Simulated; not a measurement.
Pt IV, 75 electrons, occupied as [Xe] 4f14 5d6 5f1 (not the ground configuration).

Method: Dirac Kohn-Sham, PBE, spin-unpolarised, spherical densities, point nucleus; open shells are shared between the two j in proportion to 2j + 1; computed with a radial shooting solver on a logarithmic mesh with Libxc functionals.

Energy parts (eV):
part                       energy
total                  -501870.02
kinetic                 574448.39
electron-nucleus      -1258990.08
Hartree                 192350.40
exchange-correlation     -9678.73

Orbitals (lengths in bohr, moments of r in powers of bohr; <r^-3> diverges for s and p1/2; r(90%) holds 90 % of the orbital's charge):
| orbital | occ. | eigenvalue (eV) | <r^2> | <r^-3> | r(90%) | <r> |
|---|---|---|---|---|---|---|
| 1s1/2 | 2 | -78358.24 | 0.0004059 | - | 0.0313 | 0.01714 |
| 2s1/2 | 2 | -13790.41 | 0.006142 | - | 0.112 | 0.07168 |
| 2p1/2 | 2 | -13217.05 | 0.004356 | - | 0.0984 | 0.05906 |
| 2p3/2 | 4 | -11487.81 | 0.005547 | 19610 | 0.110 | 0.06749 |
| 3s1/2 | 2 | -3272.094 | 0.03993 | - | 0.274 | 0.1865 |
| 3p1/2 | 2 | -3015.209 | 0.03646 | - | 0.266 | 0.1768 |
| 3p3/2 | 4 | -2635.057 | 0.04292 | 4536 | 0.288 | 0.1923 |
| 3d3/2 | 4 | -2208.238 | 0.03298 | 790.6 | 0.261 | 0.1676 |
| 3d5/2 | 6 | -2126.316 | 0.03474 | 659.2 | 0.267 | 0.1723 |
| 4s1/2 | 2 | -737.0734 | 0.1945 | - | 0.596 | 0.4149 |
| 4p1/2 | 2 | -628.1473 | 0.1989 | - | 0.607 | 0.4179 |
| 4p3/2 | 4 | -537.6116 | 0.2321 | 1083 | 0.656 | 0.4517 |
| 4d3/2 | 4 | -359.4545 | 0.2466 | 168.5 | 0.690 | 0.4616 |
| 4d5/2 | 6 | -342.6190 | 0.2585 | 137.3 | 0.706 | 0.4728 |
| 4f5/2 | 6 | -115.0254 | 0.3183 | 28.00 | 0.825 | 0.5115 |
| 4f7/2 | 8 | -111.5647 | 0.3274 | 26.62 | 0.837 | 0.5187 |
| 5s1/2 | 2 | -144.0753 | 1.005 | - | 1.35 | 0.9467 |
| 5p1/2 | 2 | -109.0092 | 1.176 | - | 1.48 | 1.021 |
| 5p3/2 | 4 | -93.5741 | 1.394 | 182.3 | 1.61 | 1.112 |
| 5d3/2 | 2.4 | -45.7131 | 2.313 | 18.08 | 2.13 | 1.418 |
| 5d5/2 | 3.6 | -43.9472 | 2.445 | 14.49 | 2.19 | 1.458 |
| 5f5/2 | 0.428571 | -12.3200 | 15.68 | 0.2981 | 5.62 | 3.683 |
| 5f7/2 | 0.571429 | -12.2873 | 15.83 | 0.2887 | 5.65 | 3.703 |
| 6s1/2 | 0 | -36.0266 | 5.710 | - | 3.22 | 2.262 |
| 6p1/2 | 0 | -27.7216 | 7.583 | - | 3.74 | 2.603 |
| 6p3/2 | 0 | -25.4684 | 8.802 | 27.05 | 4.02 | 2.807 |

The highest occupied level is 5f7/2 at -12.287 eV. The configuration is held as typed, so some empty levels lie below it. The density falls to 0.001 e/bohr^3 at r = 4.27 bohr.

Run on one thread of a shared host, so times are rough (Arm Neoverse V2): 0.2 s of CPU time, 0.2 s wall, 15 iterations on 2546 mesh points.
